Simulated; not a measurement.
Spin states of [HgBr]+ ([Br][Hg+]). Each multiplicity (1, 3) was relaxed separately, from its own r2SCANh/def2-TZVP with def2 ECPs geometry; that of the singlet:

```xyz
2

Hg    -0.7685    -0.6144    -0.6602
Br     0.7685     0.6144     0.6602
```

Charge 1. Energies are electronic, without zero-point terms. Only these multiplicities were tried. The multiplicity alone is fixed; the spatial state is the one that the search reached.

Results with frozen-core CCSD(T)/def2-TZVP with def2 ECPs (restricted for the singlet, unrestricted otherwise):

| state | ΔE (kcal/mol) | <S²> of the reference | point group | bonding | Hessian |
|---|---|---|---|---|---|
| singlet | 0.0 | 0.00 | C∞v | same bonds | minimum |
| triplet | 23.9 | 2.02 | C∞v | same bonds | minimum |

- singlet: Distances (Å): Hg1–Br2 2.384.
- triplet: Distances (Å): Hg1–Br2 2.792.

Frozen orbitals beyond the core potentials: 9. Spin–orbit coupling is left out, which matters for heavy atoms.
